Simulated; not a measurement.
Hg I, 80 electrons, occupied as [Hg]. Method: non-relativistic Kohn-Sham, r2SCAN, spin-polarised, spherical densities, point nucleus; meta-GGA in the generalised Kohn-Sham scheme; relativity is left out, which matters for an element this heavy; computed with a radial shooting solver on a logarithmic mesh with Libxc functionals.

Radial electron density D(r) = 4 pi r^2 rho(r):

```
   r/bohr * D(r) (the largest magnitude, 144, reaches the edge; | marks zero)
0.0008552 |*
0.0009955 |*
 0.001159 | *
 0.001349 |  *
 0.001583 |  *
 0.001843 |   *
 0.002146 |     *
 0.002498 |      *
 0.002932 |         *
 0.003413 |           *
 0.003973 |              *
 0.004625 |                 *
 0.005428 |                     *
 0.006319 |                         *
 0.007356 |                             *
 0.008564 |                                *
  0.01005 |                                    *
   0.0117 |                                      *
  0.01362 |                                      *
  0.01586 |                                      *
  0.01861 |                                     *
  0.02166 |                                    *
  0.02522 |                                   *
  0.02936 |                                     *
  0.03445 |                                        *
  0.04011 |                                             *
  0.04669 |                                                   *
  0.05436 |                                                      *
  0.06379 |                                                      *
  0.07426 |                                                  *
  0.08645 |                                              *
   0.1006 |                                             *
   0.1181 |                                               *
   0.1375 |                                                  *
   0.1601 |                                                  *
   0.1863 |                                             *
   0.2187 |                                   *
   0.2546 |                              *
   0.2963 |                              *
    0.345 |                                 *
   0.4049 |                                  *
   0.4713 |                            *
   0.5487 |                    *
   0.6388 |            *
   0.7496 |         *
   0.8727 |        *
    1.016 |       *
    1.183 |      *
    1.388 |    *
    1.616 |  *
    1.881 | *
     2.19 |*
     2.57 |*
    2.992 *
    3.483 *
    4.054 *
    4.758 *
    5.539 *
    6.448 *
    7.507 *
    8.809 *
    10.26 *
```

D(r) has 4 maxima, at r = 0.0141, 0.0584, 0.149, 0.380 bohr, and minima at 0.0246, 0.0998, 0.271 bohr, inside which lie 1.94, 11.47, 30.45 electrons.

The calculation behind this needed 0.43 s on one thread (processor not recorded).
